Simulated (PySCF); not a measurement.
C₅H₅Cl, SMILES CC#C/C=C\Cl. Atoms are numbered in the order given.

```xyz
11

C     -3.1525     0.4694     0.6593
C     -1.7935    -0.0366     0.7079
C     -0.6515    -0.4518     0.7383
C      0.6721    -0.9529     0.7955
C      1.6902    -0.5772     0.0039
Cl     1.5527     0.5996    -1.2366
H     -3.3950     1.0434     1.5679
H     -3.2957     1.1333    -0.2073
H     -3.8807    -0.3533     0.5800
H      0.8967    -1.7159     1.5495
H      2.6891    -1.0061     0.1029
```

Geometry optimised at PBE0-D3(BJ)/def2-SVP. The structure was generated by enumeration; whether it is a known compound was not checked.

Two levels are set side by side: PBE/pcSseg-1 (PySCF) and HF/pcSseg-1 (PySCF). GIAO shifts against HCl (³⁵Cl), TMS (¹H), TMS (¹³C) at the same level; non-relativistic, no solvent, atoms listed together averaged. Without spin–orbit terms, shifts of atoms bonded to Cl or Br come out too high at both levels. Differences are taken from unrounded values.

```tsv
quantity	HF
δ(¹³C) of C1 (ppm)	5.9
δ(¹³C) of C2 (ppm)	109.2
δ(¹³C) of C3 (ppm)	71.1
δ(¹³C) of C4 (ppm)	124.1
δ(¹³C) of C5 (ppm)	144.2
δ(³⁵Cl) of Cl6 (ppm)	145.5
δ(¹H) of H7, H8, H9 (ppm)	2.44
δ(¹H) of H10 (ppm)	6.01
δ(¹H) of H11 (ppm)	6.52
```

Task: What does PBE give, and how far is it from HF? (An estimate is asked for; the answer gives what the named calculation found.)

Result: 
| quantity | PBE | PBE minus HF |
|---|---|---|
| δ(¹³C) of C1 (ppm) | 8.4 | 2.5 |
| δ(¹³C) of C2 (ppm) | 107.2 | -2.0 |
| δ(¹³C) of C3 (ppm) | 83.1 | 12.0 |
| δ(¹³C) of C4 (ppm) | 118.2 | -5.9 |
| δ(¹³C) of C5 (ppm) | 141.7 | -2.5 |
| δ(³⁵Cl) of Cl6 (ppm) | 256.2 | 110.7 |
| δ(¹H) of H7, H8, H9 (ppm) | 2.48 | 0.04 |
| δ(¹H) of H10 (ppm) | 5.95 | -0.07 |
| δ(¹H) of H11 (ppm) | 6.32 | -0.20 |

Rough cost on one machine, each run with all the roots and properties that it gave: HF against PBE within a factor of 2.
